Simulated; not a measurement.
Consider the ligand exchange at a Mo–Cl bond: `C[O][Mo](=[S])([Cl])([O]C)[O]C` + H–F → `C[O][Mo]([F])(=[S])([O]C)[O]C` + HCl.

Program: an electronic-structure code. Geometries: PBE0-D4/def2-TZVP. ΔE: electronic, gas phase. CCSD(T)/CBS is the MP2 limit (def2-TZVPP, def2-QZVPP) plus CCSD(T) − MP2 in def2-TZVPP, frozen cores. This one scheme is used for every species. Functionals use def2-TZVPP. B3LYP here is the variant with VWN-RPA as its local correlation; programs differ in this. HSE06 is defined as in plane-wave codes. def2 core potentials past Kr. For Mo outer-core shells are correlated without core-valence functions, which leaves a few kJ/mol of doubt a bond. Each species was taken in one conformer, which may not be the lowest.

`C[O][Mo](=[S])([Cl])([O]C)[O]C`:

Cartesian coordinates in Å:
```
C 0.623 0.880 -1.821
O 0.172 0.861 -0.495
Mo -0.691 -0.586 0.358
S -2.368 -0.951 -0.837
Cl -0.664 -2.022 2.198
O -1.223 0.702 1.577
C -1.725 1.998 1.400
O 0.618 -1.710 -0.343
C 1.895 -2.124 0.030
H 1.179 -0.033 -2.060
H 1.275 1.747 -1.956
H -0.228 0.952 -2.509
H -1.083 2.545 0.701
H -1.734 2.505 2.367
H -2.740 1.956 0.992
H 1.835 -2.644 0.994
H 2.574 -1.269 0.130
H 2.285 -2.809 -0.727
```

H–F:

```xyz
2

F     0.286    0.347   -0.098
H    -0.286   -0.347    0.098
```

`C[O][Mo]([F])(=[S])([O]C)[O]C`:

Cartesian coordinates in Å:
```
C 0.050 0.516 -2.748
O 0.432 0.845 -1.444
Mo -0.259 0.438 0.221
F -0.105 -0.584 1.826
S -2.140 1.367 0.320
O 0.922 1.551 1.098
C 1.712 1.573 2.246
O -0.688 -1.240 -0.486
C -1.266 -2.395 0.045
H 0.892 0.690 -3.421
H -0.244 -0.539 -2.788
H -0.801 1.134 -3.053
H 1.502 2.488 2.807
H 1.484 0.700 2.866
H 2.770 1.558 1.968
H -0.967 -3.254 -0.562
H -2.358 -2.300 0.028
H -0.938 -2.547 1.077
```

HCl:

Cartesian coordinates in Å:
```
Cl -0.194 0.360 0.492
H 0.194 -0.360 -0.492
```

```csv
level,ΔE (kJ/mol),difference from CCSD(T)/CBS
revPBE-D4,-9.0,-6.6
r2SCAN-D4,-21.1,-18.7
B97M-V,-23.6,-21.2
B3LYP-D4,-16.5,-14.1
HSE06-D4,-10.1,-7.7
ωB97X-V,-24.3,-21.9
BLYP,-34.7,-32.3
r2SCAN0,-18.0,-15.6
BHLYP,-27.6,-25.2
MP2/def2-TZVPP,17.0,19.4
SCS-MP2/def2-TZVPP,3.8,6.2
CCSD/def2-TZVPP,-12.7,-10.3
MP2/def2-QZVPP,19.7,22.1
SCS-MP2/def2-QZVPP,6.4,8.8
HF/CBS(def2),-30.2,-27.8
MP2/CBS(def2),21.9,24.3
CCSD(T)/CBS,-2.4,0
```

Largest T1 diagnostic among the species: 0.024, so the coupled-cluster value is less sure than usual.

From r2SCAN to r2SCAN0 (25 % exact exchange), in def2-TZVPP and without D4, ΔE moves by +5.3 kJ/mol. The D4 term adds +13.3 kJ/mol with B3LYP and +7.4 kJ/mol with PBE0; it sums over pairs of atoms, weighted by their polarisabilities, and B3LYP, whose exchange is more repulsive, gets the larger term.

CCSD(T)/CBS has its own doubt, a few kJ/mol and more with outer-core shells, so smaller differences from it don't rank the levels.

Wall times of runs on species here (2 to 18 atoms): CCSD(T)/def2-QZVPP single point (2 runs), 0.75 to 0.95 s each on 2 threads; PBE0-D4/def2-TZVP vibrational analysis (2 runs), 1.2 to 1.5 s each on 2 threads; B3LYP-D4/def2-TZVPP single point (4 runs), 0.25 to 4.8 s each on 2 to 4 threads, plus one NVIDIA H100 GPU for 2 of the runs; wB97X-V/def2-TZVPP single point (4 runs), 0.4 to 5.5 s each on 2 to 4 threads, plus one NVIDIA H100 GPU for 2 of the runs; MP2/def2-QZVPP single point (2 runs), 6.5 to 10 s each on one NVIDIA H100 GPU, with 4 threads; CCSD(T)/def2-TZVPP single point (4 runs), 0.25 to 55 s each on 2 to 4 threads, plus one NVIDIA H100 GPU for 2 of the runs. The processor was AMD EPYC 7R13 (where recorded). Some hosts and some GPUs were shared with other jobs. The program was a development build.
